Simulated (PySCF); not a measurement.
# NMR parameters of [RuCp(CO)2(SbH3)]+

[RuCp(CO)2(SbH3)]+, [C7H8O2RuSb]+.

Bonds: Ru1-C2, Ru1-C3, Ru1-C4, Ru1-C5, Ru1-C6, Ru1-C12, Ru1-C14, Ru1-Sb16, C2-C3, C2-C6, C3-C4, C4-C5, C5-C6, C12-O13, C14-O15. C2 carries H7; C3 carries H8; C4 carries H9; C5 carries H10; C6 carries H11; Sb16 carries H17, H18, H19.

Total charge +1.

GIAO calculations in PySCF 2.14.0 with density-fitted response routines on the PBE0-D3(BJ)/def2-SVP structure: isolated species, scalar relativity only through the core potential, equivalent atoms averaged; basis pcSseg-1 (def2-TZVP on Ru, def2-TZVP on Sb).

Q: Give the isotropic shieldings (ppm) with PBE0, wB97X-D.

A: 
```
             atoms                             environment    PBE0  wB97X-D
           O13/O15                      oxygen bonded to C  -100.3   -103.9
           C12/C14                  carbon bonded to O, Ru   -33.1    -35.6
    C2/C3/C4/C5/C6             carbon bonded to 2 C, Ru, H    92.8     93.2
  H7/H8/H9/H10/H11  hydrogen on a carbon bonded to 2 C, Ru   25.81    25.97
       H17/H18/H19           hydrogen on a Sb bonded to Ru   25.86    26.13
HOMO–LUMO gap (eV)                                       –    5.84     9.33
```

Q: And the chemical shifts, against references computed in the same way?

A: 
```csv
atoms,"nucleus, reference",PBE0,wB97X-D
O13/O15,"17O, H2O",434.9,437.1
C12/C14,"13C, TMS",217.5,220.2
C2/C3/C4/C5/C6,"13C, TMS",91.6,91.4
H7/H8/H9/H10/H11,"1H, TMS",5.46,5.41
H17/H18/H19,"1H, TMS",5.41,5.25
```

Q: Which part of the shielding of O13/O15 depends on the functional?

A: Diamagnetic: PBE0 400, wB97X-D 401 ppm; paramagnetic: PBE0 -500, wB97X-D -505 ppm. The diamagnetic part, set mainly by inner electrons, hardly moves; the paramagnetic part goes with low-lying magnetically allowed excitations and carries the spread.

Ru, Sb is described by an effective core potential, so it has no shielding of its own here; spin–orbit effects on the atoms bonded to it, which can be large, are absent, and the values of these neighbours are rough. The averaged C atoms aren't alike in the static structure (σ from 83 to 100 ppm); the average presumes fast exchange among these sites. Unscaled 17O shifts of doubly bonded oxygen tend to come out too high, by tens of ppm or more. Experimental scales use liquid or dissolved standards, which lie at an offset from isolated H2O (liquid H2O: subtract about 36 ppm).

Timing: of two timed runs behind this (inputs of 19 atoms), the shorter took 70 s of wall time and the longer 77 s, on one thread of AMD EPYC 9B45. The hosts were shared, so the times are rough.
